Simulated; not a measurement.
All-electron atom: Ba4+ in [Kr] 4d10 5s2 5p4 (the NIST ground configuration). All-electron calculation, scalar-relativistic Kohn-Sham, PBE, spin-unpolarised, spherical densities, point nucleus. Program: a radial shooting solver on a logarithmic mesh with Libxc functionals.

Local quantities along the radius. ELF = 1/(1 + alpha^2) is the electron localisation function; alpha = (tau - tau_W)/tau_unif compares the Pauli kinetic energy density with that of the uniform gas; -r V(r) is the screened charge that the Kohn-Sham potential presents (atomic units); r v_xc is r times the local exchange-correlation potential (hartree bohr); s = |grad rho|/(2 (3 pi^2)^(1/3) rho^(4/3)) is the reduced gradient. tau is taken from the large components.

r (bohr)	ELF	alpha	-r V(r)	r v_xc	s
0.001029	0.999	0.02368	55.75	-0.1073	0.7938
0.001188	0.999	0.02375	55.70	-0.1130	0.7403
0.001362	0.999	0.02395	55.64	-0.1197	0.6969
0.00156	0.999	0.02431	55.58	-0.1276	0.6597
0.001802	0.999	0.02488	55.51	-0.1376	0.6263
0.002064	0.999	0.02564	55.43	-0.1484	0.6000
0.002365	0.999	0.02663	55.34	-0.1608	0.5781
0.002731	0.999	0.02801	55.23	-0.1758	0.5595
0.003129	0.999	0.02968	55.11	-0.1916	0.5459
0.003585	0.999	0.03181	54.97	-0.2091	0.5359
0.00414	0.999	0.03471	54.80	-0.2296	0.5291
0.004743	0.999	0.03823	54.62	-0.2507	0.5262
0.005477	0.998	0.04309	54.41	-0.2749	0.5268
0.006275	0.998	0.04911	54.17	-0.2994	0.5309
0.00719	0.997	0.05710	53.90	-0.3251	0.5385
0.008303	0.995	0.06859	53.58	-0.3534	0.5507
0.009513	0.993	0.08365	53.24	-0.3807	0.5662
0.0109	0.989	0.1048	52.85	-0.4078	0.5859
0.01259	0.981	0.1374	52.39	-0.4356	0.6113
0.01442	0.968	0.1832	51.90	-0.4600	0.6392
0.01652	0.940	0.2520	51.35	-0.4819	0.6694
0.01908	0.883	0.3639	50.70	-0.5013	0.7003
0.02186	0.784	0.5244	50.02	-0.5158	0.7218
0.02504	0.638	0.7532	49.27	-0.5270	0.7242
0.02892	0.471	1.059	48.38	-0.5360	0.6891
0.03314	0.360	1.332	47.45	-0.5443	0.6090
0.03796	0.321	1.455	46.44	-0.5602	0.4929
0.04384	0.358	1.339	45.28	-0.6006	0.3713
0.05023	0.460	1.083	44.10	-0.6642	0.2990
0.05755	0.591	0.8324	42.83	-0.7381	0.2814
0.06646	0.700	0.6545	41.36	-0.8100	0.3104
0.07614	0.747	0.5817	39.87	-0.8620	0.3649
0.08794	0.731	0.6074	38.17	-0.8942	0.4345
0.1007	0.641	0.7490	36.47	-0.9018	0.4919
0.1154	0.488	1.025	34.68	-0.8922	0.5087
0.1333	0.352	1.356	32.70	-0.8807	0.4409
0.1527	0.337	1.404	30.78	-0.9081	0.3152
0.175	0.442	1.123	28.85	-1.002	0.2258
0.2021	0.616	0.7893	26.78	-1.117	0.2305
0.2315	0.730	0.6085	24.82	-1.195	0.3068
0.2652	0.760	0.5619	22.87	-1.216	0.4247
0.3063	0.682	0.6834	20.85	-1.167	0.5754
0.3509	0.450	1.105	18.98	-1.067	0.6871
0.4021	0.225	1.856	17.15	-0.9540	0.6123
0.4643	0.229	1.837	15.33	-0.9544	0.3083
0.532	0.471	1.059	13.80	-1.123	0.1771
0.6095	0.706	0.6452	12.29	-1.244	0.2447
0.7039	0.768	0.5492	10.79	-1.296	0.3904
0.8064	0.712	0.6361	9.515	-1.256	0.5467
0.9239	0.553	0.8998	8.402	-1.157	0.6935
1.067	0.347	1.373	7.417	-1.036	0.7660
1.222	0.274	1.627	6.676	-0.9634	0.6942
1.412	0.384	1.268	6.108	-0.9743	0.5985
1.617	0.601	0.8152	5.705	-1.001	0.6485
1.853	0.740	0.5933	5.363	-0.9717	0.8472
2.14	0.751	0.5760	5.038	-0.8560	1.216
2.452	0.648	0.7370	4.776	-0.7002	1.777
2.809	0.427	1.158	4.615	-0.5889	2.702
3.244	0.164	2.256	4.528	-0.5208	4.500
3.717	0.038	5.059	4.415	-0.4140	7.896
4.258	0.005	13.70	4.274	-0.2738	15.16
4.918	0.000	49.56	4.149	-0.1487	33.77
5.634	0.000	213.3	4.072	-0.07233	81.19

On this mesh the ELF has minima near r = 0.038, 0.15, 0.40, 1.2 bohr, which separate the shells, and maxima near 0.076 (0.75), 0.27 (0.76), 0.70 (0.77), 2.1 (0.75).

Time and hardware: the run behind this took 0.16 s of wall time on one thread of Arm Neoverse N1. The host was shared with other jobs, which can slow a run.
